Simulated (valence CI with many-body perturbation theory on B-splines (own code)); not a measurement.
# Mc¹⁰⁸⁺: one-electron terms

Method: valence CI with perturbative core correlation (CI+MBPT): five valence electrons over a frozen Dirac-Fock core [He], a basis of 9 s, 9 p, 8 d, 6 f, 3 g, 1 h functions for each j, with the one-electron correlation potential Σ1 (screened to all orders), the two-electron term Σ2, the three-electron term Σ3, Breit, model QED; selected single and double excitations, second order for the rest (own B-spline code, finite nucleus).

The last digits are not significant, and no measured levels were compared; by estimate large intervals hold to a few tenths of a per cent, small ones and those within an open d or f shell to about a per cent. Among the levels kept, up to 1800 cm⁻¹ of a level comes from second order outside the variational space, and about a tenth of that is noise between levels of different J, which matters for small intervals. The start configuration was taken from a lighter ion of the sequence.

These are the spectroscopic orbitals of the CI (the correlating ones are not listed), shaped by the core and the other valence electrons. h is the expectation value of the core's Dirac-Fock operator, without the valence repulsion; Σ1 is computed up to l = 3 at one energy for each symmetry, that of its lowest orbital but kept below the first core excitation, so for empty shells it is not the orbital's own correlation shift; Breit and QED include the response of the core.

```csv
Orbital,h (hartree),Σ1 (cm⁻¹),Breit (cm⁻¹),QED (cm⁻¹),⟨r⟩ (bohr)
2s1/2,-2186.8,-2661,668366,981534,0.03739
3s1/2,-906.57,-745,173545,268791,0.09336
4s1/2,-484.98,-295,65013,105598,0.1771
5s1/2,-299.92,-144,31396,51473,0.2884
2p1/2,-2178.9,-12386,1422152,274673,0.02860
3p1/2,-904.77,-3076,338386,55488,0.08499
4p1/2,-484.33,-1184,119214,20704,0.1690
5p1/2,-299.61,-573,56930,9908,0.2806
2p3/2,-1672.6,-2285,216014,185188,0.04180
3p3/2,-754.12,-616,67614,49384,0.1047
4p3/2,-422.37,-249,46858,19915,0.1957
5p3/2,-268.63,-125,23743,9941,0.3142
3d3/2,-752.99,-232,8192,5149,0.08730
4d3/2,-421.9,-108,4643,3460,0.1786
5d3/2,-268.39,-57.5,2053,2023,0.2975
3d5/2,-722.68,-144,2125,14632,0.09279
4d5/2,-408.91,-65.6,1232,7192,0.1854
5d5/2,-261.72,-34.7,634,3892,0.3057
4f5/2,-408.79,-13.8,41.2,-1320,0.1585
5f5/2,-261.66,-8.2,34.7,-593,0.2790
4f7/2,-402.85,-11.5,12.3,1426,0.1621
5f7/2,-258.6,-6.7,10.5,808,0.2832
5g7/2,-258.59,,0.2,-469,0.2466
5g9/2,-256.81,,0.0,374,0.2493
```

Among the shells of the start configuration 2s2 2p3, Σ1 is largest in size for 2p1/2, where it is 0.0026 % of h.

Lowest root of each symmetry, sizes in configuration state functions:

```
  J  Parity  Roots  Reference  Variational  Second order  Change by selected CI (cm⁻¹)  Change by second order (cm⁻¹)
1/2    even     13         53        39996         76118                       -101455                            -72
3/2    even     17         74        40000        205008                       -104269                           -757
5/2    even     14         65        40000        258463                        -89506                           -898
7/2    even      6         35        39993        233735                        -99426                           -219
9/2    even      3         16        39993         84532                        -99615                            -13
1/2     odd     11         47        39999         81110                        -78578                            -83
3/2     odd     16         73        40000        199393                       -113124                           -244
5/2     odd     10         61        39987        227982                        -74144                           -696
7/2     odd      5         38        39999        180884                       -100038                           -158
9/2     odd      1         16        23681         58996                        -63131                             -9
```

Time and hardware: the run behind this took 2.7 min (wall time) on one thread of Arm Neoverse V1. The host was shared with other jobs.
